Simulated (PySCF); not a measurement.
The aim was a calculation of C₄H₁₂SeSi (SMILES CC(C)(C)[Se][SiH3]), singlet, at a GFN2-xTB geometry with CASSCF(8,9)/STO-3G run with PySCF.

Here is a job for PySCF.
```python
from pyscf import gto, scf, mcscf
import numpy

mol = gto.M(
    atom='''
Se    0.328697   -0.290324    0.861864
C    -0.545687    1.090961   -0.362379
C    -1.669906    0.427235   -1.139534
C    -1.089524    2.173325    0.559136
C     0.516378    1.654304   -1.291640
H    -2.206849    1.179302   -1.717388
H    -2.375394   -0.051899   -0.462871
H    -1.282516   -0.321571   -1.828652
H    -1.834205    1.760036    1.237202
H    -0.287699    2.607906    1.153841
H    -1.553782    2.963626   -0.029409
H     1.327112    2.100435   -0.718663
H     0.930200    0.878008   -1.932527
H     0.078309    2.424047   -1.926473
Si    0.734037   -2.039385   -0.522430
H     1.634080   -2.889291    0.242116
H     1.363234   -1.570374   -1.756017
H    -0.512268   -2.732768   -0.844005
''',
    basis='sto-3g',
    charge=0,
    spin=0,
    verbose=4,
)

mf = scf.RHF(mol)
mf.kernel()
mc = mcscf.CASSCF(mf, 9, 9)
mc.fix_spin_(ss=0.0)
mc.kernel()
occ = numpy.linalg.eigvalsh(mc.fcisolver.make_rdm1(mc.ci, mc.ncas, mc.nelecas))[::-1]
ss = mc.fcisolver.spin_square(mc.ci, mc.ncas, mc.nelecas)[0]
print('natural occupations', occ.round(4), ' <S^2>', round(ss, 4))
```

It wrote (shortened):

```
******** <class 'pyscf.scf.hf.RHF'> ********
method = RHF
initial guess = minao
damping factor = 0
level_shift factor = 0
DIIS = <class 'pyscf.scf.diis.CDIIS'>
diis_start_cycle = 1
diis_space = 8
diis_damp = 0
SCF conv_tol = 1e-09
SCF conv_tol_grad = None
SCF max_cycles = 50
direct_scf = True
direct_scf_tol = 1e-13
Set gradient conv threshold to 3.16228e-05
Initial guess from minao.
init E= -2812.83622134443
  HOMO = -0.436563395371578  LUMO = -0.0133137597276943  gap/eV = 11.51721
cycle= 1 E= -2815.67038996251  delta_E= -2.83  |g|= 0.482  |ddm|= 4.74
  HOMO = -0.10210378113523  LUMO = 0.368042591209694  gap/eV = 12.79333
cycle= 2 E= -2815.81310632608  delta_E= -0.143  |g|= 0.13  |ddm|= 1.29
  HOMO = -0.218727963214547  LUMO = 0.363355839691943  gap/eV = 15.83931
cycle= 3 E= -2815.8192878348  delta_E= -0.00618  |g|= 0.0335  |ddm|= 0.227
  HOMO = -0.235487752194608  LUMO = 0.343110154191572  gap/eV = 15.74445
cycle= 4 E= -2815.81996023787  delta_E= -0.000672  |g|= 0.00943  |ddm|= 0.0811
  HOMO = -0.234567285408356  LUMO = 0.346056900539221  gap/eV = 15.79959
cycle= 5 E= -2815.8200060388  delta_E= -4.58e-05  |g|= 0.0019  |ddm|= 0.0202
  HOMO = -0.234686109376535  LUMO = 0.345924535312308  gap/eV = 15.79922
cycle= 6 E= -2815.82000906647  delta_E= -3.03e-06  |g|= 0.000519  |ddm|= 0.00552
  HOMO = -0.23484496336794  LUMO = 0.345873251054968  gap/eV = 15.80215
cycle= 7 E= -2815.82000927945  delta_E= -2.13e-07  |g|= 6.34e-05  |ddm|= 0.00166
  HOMO = -0.234857375768978  LUMO = 0.345869133771745  gap/eV = 15.80237
cycle= 8 E= -2815.82000928245  delta_E= -3e-09  |g|= 1.21e-05  |ddm|= 0.000191
  HOMO = -0.234855389427965  LUMO = 0.345869500602831  gap/eV = 15.80233
cycle= 9 E= -2815.82000928255  delta_E= -9.5e-11  |g|= 2.25e-06  |ddm|= 3.64e-05
  HOMO = -0.234854984991729  LUMO = 0.345869832120349  gap/eV = 15.80233
Extra cycle  E= -2815.82000928254  delta_E= 6.82e-12  |g|= 8.05e-07  |ddm|= 5.14e-06
converged SCF energy = -2815.82000928254
Traceback (most recent call last):
  File "input.py", line 35, in <module>
  File "site-packages/pyscf/mcscf/mc1step.py", line 870, in kernel
  File "site-packages/pyscf/mcscf/casci.py", line 875, in check_sanity
  File "site-packages/pyscf/mcscf/casci.py", line 825, in ncore
AssertionError
```

Task: Diagnose this run.

Result: The active electrons leave an odd number for the core. The run stops with an error: `AssertionError`. Mend: 8 active electrons.
```diff
 mf.kernel()
-mc = mcscf.CASSCF(mf, 9, 9)
+mc = mcscf.CASSCF(mf, 9, 8)
 mc.fix_spin_(ss=0.0)
```
The mended run converges to -2815.88666 Eh.
